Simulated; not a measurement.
Species: Tc+. Configuration: [Kr] 4d5 5s(up 1, down 0) (the NIST ground configuration).

Calculated with a radial shooting solver on a logarithmic mesh with Libxc functionals: scalar-relativistic Kohn-Sham, r2SCAN, spin-polarised, spherical densities, finite nucleus; open shells are filled with parallel spins first (spin-orbit coupling, left out, can overturn this in heavy ions); meta-GGA in the generalised Kohn-Sham scheme; Fermi nuclear charge, rms radius 4.4112 fm.

Energy parts (hartree):
| part | energy |
|---|---|
| total | -4286.08726 |
| kinetic | 4425.81977 |
| electron-nucleus | -10318.19064 |
| Hartree | 1735.05495 |
| exchange-correlation | -128.77134 |

Orbitals (lengths in bohr, moments of r in powers of bohr; r(max) is where P^2 peaks):
| orbital | occ. | eigenvalue (hartree) | <1/r> | r(max) | <r^4> |
|---|---|---|---|---|---|
| 1s up | 1 | -768.7981 | 44.70 | 0.02228 | 6.534e-06 |
| 1s down | 1 | -768.7985 | 44.70 | 0.02228 | 6.534e-06 |
| 2s up | 1 | -110.3801 | 10.10 | 0.1261 | 0.001197 |
| 2s down | 1 | -110.3462 | 10.10 | 0.1261 | 0.001197 |
| 2p up | 3 | -98.71643 | 9.793 | 0.1009 | 0.0008599 |
| 2p down | 3 | -98.69172 | 9.794 | 0.1009 | 0.0008594 |
| 3s up | 1 | -19.64041 | 3.492 | 0.3716 | 0.05977 |
| 3s down | 1 | -19.62953 | 3.490 | 0.3718 | 0.05972 |
| 3p up | 3 | -15.77837 | 3.317 | 0.3653 | 0.06579 |
| 3p down | 3 | -15.76391 | 3.315 | 0.3655 | 0.06564 |
| 3d up | 5 | -9.55066 | 3.081 | 0.3121 | 0.07051 |
| 3d down | 5 | -9.52280 | 3.080 | 0.3125 | 0.07004 |
| 4s up | 1 | -3.09864 | 1.275 | 0.9548 | 2.510 |
| 4s down | 1 | -2.94563 | 1.291 | 0.9467 | 2.415 |
| 4p up | 3 | -2.04798 | 1.136 | 1.028 | 4.052 |
| 4p down | 3 | -1.87797 | 1.154 | 1.019 | 3.825 |
| 4d up | 5 | -0.57963 | 0.8076 | 1.271 | 20.95 |
| 4d down | 0 | -0.37329 | 0.8209 | 1.246 | 24.88 |
| 5s up | 1 | -0.45667 | 0.4389 | 2.573 | 142.9 |

The highest occupied level is 5s up at -12.427 eV. Summed over all electrons, <r^2> = 41.84 bohr^2, which gives a Langevin (diamagnetic) susceptibility term of -33.1 x 10^-6 cm^3/mol.

The run behind this took 0.16 s of wall time on one thread (processor not recorded).
